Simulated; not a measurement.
Values are calculated unless marked as measured or tabulated.
Np56+, 37 electrons, occupied as [Kr] 4d1 (the NIST ground configuration). Code: a radial shooting solver on a logarithmic mesh with Libxc functionals. Model: non-relativistic Kohn-Sham, PBE, spin-polarised, spherical densities, point nucleus; open shells are filled with parallel spins first (spin-orbit coupling, left out, can overturn this in heavy ions); relativity is left out, which matters for an element this heavy.

Unscreened Slater integrals over Kohn-Sham orbitals (hartree). They are taken over the spin-up orbitals.

integral     value
F0(4d,4d)   2.9673
F2(4d,4d)   1.5131
F4(4d,4d)   1.0345
F0(4d,4p)   2.8904
F2(4d,4p)   1.4721
G1(4d,4p)   1.7583
G3(4d,4p)   1.1464
F0(4d,4s)   2.8628
G2(4d,4s)   1.3284
F0(4d,3d)   3.7730
F2(4d,3d)   1.1625
F4(4d,3d)  0.59203
G0(4d,3d)  0.35864
G2(4d,3d)  0.46828
G4(4d,3d)  0.37347
F0(4p,4p)   2.8312
F2(4p,4p)   1.4743
F0(4p,4s)   2.8060
G1(4p,4s)   1.8766
F0(4p,3d)   3.5941
F2(4p,3d)   1.0337
G1(4p,3d)  0.33232
G3(4p,3d)  0.33683
F0(4s,4s)   2.7838
F0(4s,3d)   3.5254
G2(4s,3d)  0.31193
F0(3d,3d)   6.6524
F2(3d,3d)   3.4388
F4(3d,3d)   2.2243

Derived for the open shells (J is the average intra-shell exchange parameter used in DFT+U). 4d: Racah B = F2/49 - 5 F4/441 = 0.01915 hartree, C = 35 F4/441 = 0.08210 hartree, C/B = 4.29, F4/F2 = 0.684, J = (F2 + F4)/14 = 0.1820 hartree.

Cost: the calculation behind this took 0.15 s of wall time on one thread (processor not recorded).
